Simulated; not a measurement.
Cost and result up the ladder for Mn(bpy)Cl2 (C₁₀H₈Cl₂MnN₂) (23 atoms). Charge 0, multiplicity 6. Geometry: PBE-D4/def2-SVP.

```xyz
23

Mn    1.319   -1.473   -1.557
N     0.371   -1.457    0.385
C     0.207   -2.575    1.120
C    -0.614   -2.614    2.249
C    -1.323   -1.454    2.606
C    -1.187   -0.305    1.822
C    -0.323   -0.331    0.709
C    -0.110    0.816   -0.196
C    -0.459    2.144    0.122
C    -0.202    3.157   -0.806
C     0.422    2.829   -2.023
C     0.761    1.494   -2.262
N     0.478    0.510   -1.386
H     0.744   -3.466    0.755
H    -0.703   -3.542    2.832
H    -1.993   -1.452    3.479
H    -1.764    0.601    2.055
H    -0.906    2.382    1.097
H    -0.467    4.200   -0.575
H     0.653    3.597   -2.774
H     1.302    1.181   -3.170
Cl    0.465   -3.448   -2.199
Cl    3.332   -0.793   -2.284
```

The program on 2 threads of AMD EPYC 7R13 on a shared host and a share (18 GiB) of an NVIDIA H100 80GB HBM3. Times are rough, and most runs start from the orbitals of an earlier one. ωB97M-V/def2-TZVP serves as the yardstick here, not as an exact answer. Differences are given only for rows in sets of like size (and for xTB, whose basis is part of the method), since another set adds its own error. Binding counts from free atoms at the same level (Mn sextet, N quartet, C triplet, H doublet, Cl doublet; other spins of the atoms weren't run), without zero-point energy or a counterpoise term.

The 6-31G sets use Cartesian d functions. B3LYP takes the VWN-RPA correlation. Single mean-field runs in def2-TZVP are fitted with def2-universal-jkfit.

Run but left out: HF/STO-3G, HF/6-31G, HF/def2-TZVP, MP2/def2-TZVP (⟨S²⟩ 9.42 to 9.90, where a pure state has 8.75).

```
                            level  functions  wall time  binding energy per atom (eV)  difference from ωB97M-V/def2-TZVP (eV)
                   B3LYP-D4/6-31G        179      3.3 s                          4.79                                       –
                 PBE0-D4/def2-SVP        275      3.5 s                          5.06                                       –
                  PBE-D4/def2-SVP        275      3.8 s                          5.21                                       –
                 PBE-D4/def2-TZVP        539        7 s                          5.12                                    0.23
  PBE0-D4/def2-TZVP (with forces)        539      8.5 s                          4.98                                    0.09
r2SCAN-D4/def2-TZVP (with forces)        539       11 s                          4.94                                    0.05
                ωB97M-V/def2-TZVP        539       11 s                          4.89                                    0.00
```
